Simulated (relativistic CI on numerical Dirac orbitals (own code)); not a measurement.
Ra80+: what numerical and physical settings do to a radial Dirac CI calculation

Reference input:

```
atom Ra  Z=88  charge=80  electrons=8
nucleus A=226  rms_radius_fm=5.7211
hamiltonian dirac-coulomb  breit=on  qed=on  c_scale=1
orbitals kli  potential=per-configuration
slater_scale 1
correlation none
mixing on
grid step=0.0125 r_max=2
scf mixing=0.4 start=green max_iterations=150 tolerance=2e-08 node_fill=0.05
configurations
  [He] 2s2 2p4
  [He] 2s 2p5
  [He] 2p6
  [He] 2s2 2p3 3s
  [He] 2p5 3s
end
```

Computed lowest total energy -14640.56566 Ha, first excitation 642622.7 cm⁻¹, 39 SCF steps. Runs with settings changed; * marks those that are bad on purpose:

```csv
Changed,Outcome,Lowest level,ΔE (Ha),First excitation (cm⁻¹),SCF steps,Message
end of the grid at 3.0 bohr,converged,2s2 2p4 3P_2,-1.82e-12,642622.7,39,
"QED terms off, nuclear radius 6.2932 fm, grid step 0.04",converged,2s2 2p4 3P_2,-18.8,642743.2,39,
"end of the grid at 1.4 bohr, Slater scale 0.5, QED terms off",converged,2s2 2p4 3P_2,-20.4,388944.2,39,
SCF tolerance 1e-06,converged,2s2 2p4 3P_2,0,642622.7,35,
Slater scale 5 *,converged,2s2 2p4 3P_2,-1.25,2388124.7,39,
SCF mixing 1.8 *,converged,2s2 2p4 3P_2,5e-09,642622.7,39,
```
